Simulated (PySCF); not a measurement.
Point-charge models of `CC(=O)C1=COC=C1` against its computed dipole.

Coordinates (PBE0-D3(BJ)/def2-TZVP, Å) and charges (e) from the PBE0/pcSseg-2 density (PySCF):

```
atom       x       y       z  Mulliken      IAO  Hirshfeld  ESP-fitted
  C1  -2.136  -0.050  -0.441   -0.0477  -0.4898    -0.1308     -0.5260
  C2  -1.088   0.810   0.210   +0.2193  +0.3914    +0.1529     +0.6447
  O3  -1.357   1.880   0.711   -0.3980  -0.4398    -0.2510     -0.5365
  C4   0.291   0.295   0.210   +0.0378  -0.1274    -0.0544     -0.1062
  C5   0.815  -0.926  -0.330   -0.1810  -0.2238    -0.0840     -0.2967
  C6   2.138  -0.918  -0.060   +0.1946  +0.0061    +0.0090     -0.0138
  O7   2.476   0.214   0.610   -0.3042  -0.2222    -0.0601     -0.1505
  C8   1.358   0.934   0.767   +0.1758  +0.0592    +0.0378     +0.0364
  H9  -2.144  -1.049   0.004   +0.0383  +0.1632    +0.0559     +0.1472
 H10  -1.911  -0.173  -1.504   +0.0432  +0.1661    +0.0576     +0.1484
 H11  -3.112   0.416  -0.326   +0.0693  +0.1734    +0.0565     +0.1586
 H12   0.276  -1.699  -0.853   +0.0296  +0.1708    +0.0629     +0.1785
 H13   2.943  -1.604  -0.263   +0.0487  +0.1796    +0.0707     +0.1631
 H14   1.444   1.874   1.286   +0.0742  +0.1932    +0.0770     +0.1529
```

Q: Compute μ = Σ q r for each scheme (1 e·Å = 4.803 D) and compare with the dipole of the full density.

A: The full density gives (0.88, -2.82, -1.30) D, 3.23 D in size; dipole vectors point from the negative to the positive end.

| scheme | μx | μy | μz | size (D) | share of the full size (%) | angle to the full dipole (°) |
| --- | --- | --- | --- | --- | --- | --- |
| Mulliken | 0.22 | -2.29 | -1.15 | 2.58 | 80 | 11 |
| IAO | 0.91 | -3.16 | -1.48 | 3.60 | 112 | 1 |
| Hirshfeld | 1.07 | -1.86 | -0.76 | 2.27 | 70 | 12 |
| ESP-fitted | 0.87 | -2.86 | -1.32 | 3.26 | 101 | 0 |

Q: Which set comes closest?

A: Length of the difference vector: ESP-fitted 0.04 D, IAO 0.38 D, Mulliken 0.85 D, Hirshfeld 1.12 D. Closest: ESP-fitted. ESP charges are fitted to the potential around the molecule, whose slowest-falling term is the dipole's. The schemes that divide the density aren't constrained to reproduce the dipole.

Q: What is left for the Hirshfeld atoms' own dipoles?

A: The Hirshfeld atoms' densities add up to the full density, so μ = Σ q r + Σ (atomic dipoles). The atomic dipoles sum to (0.88, -2.82, -1.30) − (1.07, -1.86, -0.76) = (-0.19, -0.96, -0.54) D, 1.12 D in size.

Q: With the origin at the mean of the coordinates, (0.000, 0.000, 0.001) Å, which are the largest single terms, by size, of the ESP-fitted dipole along the direction of the full one?

A: O3 +5.92, C2 -3.37, H13 +1.81, C5 -1.66, H12 +1.63 D; all 14 atoms together +3.26 D. The single terms depend on the origin, their sum doesn't.

Q: Give the size of the full dipole in other units.

A: 3.23 D = 1.269 au = 0.671 e·Å = 10.76 × 10⁻³⁰ C·m.

Isolated species at its PBE0-D3(BJ)/def2-TZVP geometry (one conformer only).

Conformer computed: `[CH3:1][C:2](=[O:3])[c:4]1[cH:5][cH:6][o:7][cH:8]1`: C1–C2–C4–C5 0°.

Time and hardware: the PBE0/pcSseg-2 NMR shielding run behind this (14 atoms in its input) took 95 s of wall time on one thread of Arm Neoverse V1, with a peak memory of 1.6 GiB. The host was shared, so the time is rough.
